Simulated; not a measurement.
The fermium ion Fm38+, configuration [Kr] 4d10 4f14 5s2.

Method: Dirac Kohn-Sham, BLYP, spin-unpolarised, spherical densities, finite nucleus; Fermi nuclear charge, rms radius 5.89 fm (estimated from 0.836 A^(1/3) + 0.57 fm); computed with a radial shooting solver on a logarithmic mesh with Libxc functionals.

Energy parts (eV):
total: -929554.54
kinetic: 1200975.81
electron-nucleus: -2373076.92
Hartree: 256435.32
exchange-correlation: -13888.76

Orbitals (lengths in bohr, moments of r in powers of bohr; r(max) is where P^2 peaks; r(90%) holds 90 % of the orbital's charge):
\begin{tabular}{lrrrrrrr}
orbital & occ. & eigenvalue (eV) & r(max) & <r^2> & r(90%) & <r> & small-component weight \\ \hline
1s1/2 & 2 & -143468.1 & 0.006922 & 0.0002052 & 0.0225 & 0.01201 & 1.55e-01 \\
2s1/2 & 2 & -28729.34 & 0.04253 & 0.002975 & 0.0789 & 0.04946 & 3.72e-02 \\
2p1/2 & 2 & -27875.56 & 0.02950 & 0.002002 & 0.0677 & 0.03948 & 3.75e-02 \\
2p3/2 & 4 & -22022.39 & 0.03953 & 0.003156 & 0.0828 & 0.05086 & 3.05e-02 \\
3s1/2 & 2 & -8368.681 & 0.1206 & 0.01927 & 0.191 & 0.1292 & 1.30e-02 \\
3p1/2 & 2 & -7969.277 & 0.1109 & 0.01711 & 0.183 & 0.1206 & 1.30e-02 \\
3p3/2 & 4 & -6585.527 & 0.1305 & 0.02307 & 0.211 & 0.1408 & 1.09e-02 \\
3d3/2 & 4 & -5957.155 & 0.09958 & 0.01710 & 0.188 & 0.1207 & 1.08e-02 \\
3d5/2 & 6 & -5690.421 & 0.1047 & 0.01865 & 0.195 & 0.1265 & 1.03e-02 \\
4s1/2 & 2 & -3110.620 & 0.2660 & 0.08631 & 0.395 & 0.2763 & 4.97e-03 \\
4p1/2 & 2 & -2923.562 & 0.2608 & 0.08476 & 0.395 & 0.2727 & 4.88e-03 \\
4p3/2 & 4 & -2537.526 & 0.2971 & 0.1086 & 0.445 & 0.3094 & 4.11e-03 \\
4d3/2 & 4 & -2242.010 & 0.2829 & 0.1043 & 0.444 & 0.3013 & 3.90e-03 \\
4d5/2 & 6 & -2172.030 & 0.2927 & 0.1112 & 0.457 & 0.3115 & 3.73e-03 \\
4f5/2 & 6 & -1785.177 & 0.2421 & 0.09692 & 0.441 & 0.2902 & 3.41e-03 \\
4f7/2 & 8 & -1765.056 & 0.2462 & 0.09988 & 0.447 & 0.2949 & 3.34e-03 \\
5s1/2 & 2 & -1542.167 & 0.5188 & 0.3027 & 0.726 & 0.5209 & 2.10e-03 \\
\end{tabular}

The highest occupied level is 5s1/2 at -1542.2 eV. For comparison, the ionisation energy in NIST's Atomic Spectra Database is 1550 eV (theoretical). In exact Kohn-Sham theory the highest level is minus the ionisation energy, but local and semilocal functionals leave it too shallow, through self-interaction and a potential that decays too fast; potentials with the right tail come closer. The density falls to 0.001 e/bohr^3 at r = 1.14 bohr.

The calculation behind this took 0.11 s of wall time on one thread (processor not recorded).
